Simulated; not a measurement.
Reaction (substitution at a C–Si bond): `CC(C)(C)C[Si](F)(F)F` + H₂S → `CC(C)(C)CS` + `F[SiH](F)F`

Calculated with an electronic-structure code (gas phase, PBE0-D4/def2-TZVP geometries, no zero-point term in ΔE). CCSD(T)/CBS adds triple-zeta CCSD(T) − MP2 to the extrapolated MP2 energy (def2 sets, frozen cores). This one scheme is used for every species. Functionals use def2-TZVPP. One conformer a species, not always the lowest.

`CC(C)(C)C[Si](F)(F)F`:

Cartesian coordinates in Å:
```
C -0.923 0.825 1.061
C -0.314 0.362 -0.260
C -0.298 1.535 -1.239
C -1.160 -0.765 -0.848
C 1.140 -0.102 -0.053
Si 1.516 -1.513 1.063
F 1.070 -1.276 2.561
F 3.078 -1.758 1.091
F 0.855 -2.876 0.610
H -0.325 1.621 1.514
H -0.998 0.011 1.785
H -1.930 1.217 0.897
H 0.127 1.238 -2.201
H -1.312 1.902 -1.418
H 0.296 2.365 -0.848
H -1.241 -1.614 -0.166
H -0.733 -1.131 -1.786
H -2.172 -0.409 -1.057
H 1.580 -0.369 -1.023
H 1.743 0.737 0.317
```

H₂S:

Cartesian coordinates in Å:
```
S -0.479 0.387 0.068
H -0.017 -0.348 -0.954
H 0.495 -0.039 0.886
```

`CC(C)(C)CS`:

Cartesian coordinates in Å:
```
C -0.722 -1.165 -0.557
C 0.073 -0.083 0.164
C -0.195 -0.172 1.665
C 1.562 -0.271 -0.100
C -0.380 1.311 -0.288
S -0.182 1.721 -2.042
H -0.452 -2.154 -0.178
H -0.519 -1.155 -1.630
H -1.798 -1.032 -0.408
H 0.352 0.603 2.211
H 0.122 -1.142 2.056
H -1.260 -0.053 1.886
H 2.154 0.473 0.441
H 1.888 -1.261 0.229
H 1.786 -0.173 -1.164
H -1.424 1.478 -0.011
H 0.211 2.071 0.232
H -1.216 1.003 -2.506
```

`F[SiH](F)F`:

Z-matrix (Å, degrees):
```
Si
F 1 1.573
F 1 1.573 2 108.3
F 1 1.573 2 108.3 3 117.1
H 1 1.461 2 110.7 3 -121.4
```

Problem. Is it downhill or uphill in electronic energy at CCSD(T)/CBS, and by how much? (An estimate is asked.)

Solution. The program gave: Uphill: ΔE = +52.5 kJ/mol.

Problem. What do these levels give: revPBE-D4, r2SCAN-D4, PBE0-D4, ωB97X-V, PBE-QIDH, revPBE, r2SCAN, PBE0, CCSD(T)/def2-SVP, CCSD/def2-TZVPP, MP2/def2-QZVPP, MP2/CBS(def2)? (An estimate is asked.)

Solution. The program gave: revPBE-D4 52.5, r2SCAN-D4 58.3, PBE0-D4 56.5, ωB97X-V 55.7, PBE-QIDH 52.2, revPBE 48.7, r2SCAN 56.9, PBE0 53.2, CCSD(T)/def2-SVP 57.6, CCSD/def2-TZVPP 55.1, MP2/def2-QZVPP 47.3, MP2/CBS(def2) 47.1 kJ/mol.

Largest T1 diagnostic among the species: 0.012.

Leaving LDA and LC-ωPBE aside and taking each functional with its dispersion term where it has one, the values, not all of them listed here, spread over 10.2 kJ/mol, from B2PLYP to B97M-V. LDA lies +5.3 kJ/mol from PBE without D4. From BLYP to BHLYP (50 % exact exchange), in def2-TZVPP and without D4, ΔE moves by +5.1 kJ/mol. The D4 term adds +5.1 kJ/mol with B3LYP and +3.3 kJ/mol with PBE0; it sums over pairs of atoms, weighted by their polarisabilities, and B3LYP, whose exchange is more repulsive, gets the larger term.

B3LYP here is the variant with VWN-RPA as its local correlation; programs differ in this.

Wall-clock times of runs on species here (3 to 20 atoms): revPBE-D4/def2-TZVPP single point (4 runs), 0.15 to 6.5 s each on 2 to 4 threads, plus one NVIDIA H100 GPU for 2 of the runs; PBE0-D4/def2-TZVPP single point (4 runs), 0.25 to 7.5 s each on 2 to 4 threads, plus one NVIDIA H100 GPU for 2 of the runs; wB97X-V/def2-TZVPP single point (4 runs), 0.45 to 11 s each on 2 to 4 threads, plus one NVIDIA H100 GPU for 2 of the runs; LC-wPBE/def2-TZVPP single point (2 runs), 3 to 8 s each on one NVIDIA H100 GPU, with 2 to 4 threads; PBE0-D4/def2-TZVP relaxation (4 runs), 0.6 to 29 s each on 2 to 4 threads, plus one NVIDIA H100 GPU for 2 of the runs; CCSD(T)/def2-TZVPP single point (4 runs), 0.3 to 31 s each on 2 to 4 threads, plus one NVIDIA H100 GPU for 2 of the runs. The processor was AMD EPYC 7R13 (where recorded). Some hosts and some GPUs were shared, so the times are rough. The program was a development build.
